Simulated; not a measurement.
Reactions of C₂H₇NS, SMILES `CNCS`.

Program: an electronic-structure code. Geometries: PBE0-D4/def2-TZVP. ΔE: electronic, gas phase. CCSD(T)/CBS is the MP2 limit (def2-TZVPP, def2-QZVPP) plus CCSD(T) − MP2 in def2-TZVPP, frozen cores. This one scheme is used for every species. def2 core potentials past Kr. For Se, Te outer-core shells are correlated without core-valence functions, which leaves a few kJ/mol of doubt a bond. Scalar relativity is left out up to krypton. One conformer a species, not always the lowest.

Q: Order these by ΔE at CCSD(T)/CBS, lowest first. (An estimate is asked.)
A. `CNCS` + `O[Si@@H](Cl)[Si@@H](O)Cl` → `CO[Si@H](Cl)[Si@H](O)Cl` + `NCS`
B. `CNCS` + H₂Te → `CNC[TeH]` + H₂S
C. `CNCS` + `CO[SiH2][SeH]` → `CO[SiH2][Se]C` + `NCS`
D. `CNCS` + H₂O → `CNCO` + H₂S
E. `CNCS` + `F[SiH](F)F` → `F[Si](F)(F)CS` + CH₃NH₂

A: E (-59.9 kJ/mol), C (-27.1 kJ/mol), B (-18.2 kJ/mol), D (+16.1 kJ/mol), A (+24.4 kJ/mol).

Largest T1 diagnostic: 0.012, for `F[SiH](F)F`.

Wall times of runs on species here: PBE0-D4/def2-TZVP vibrational analysis (10 runs), 0.8 s to 2.5 min each. They ran on 2 to 4 threads of various AMD EPYC and Arm Neoverse processors (where recorded). Some shared hosts; development build.
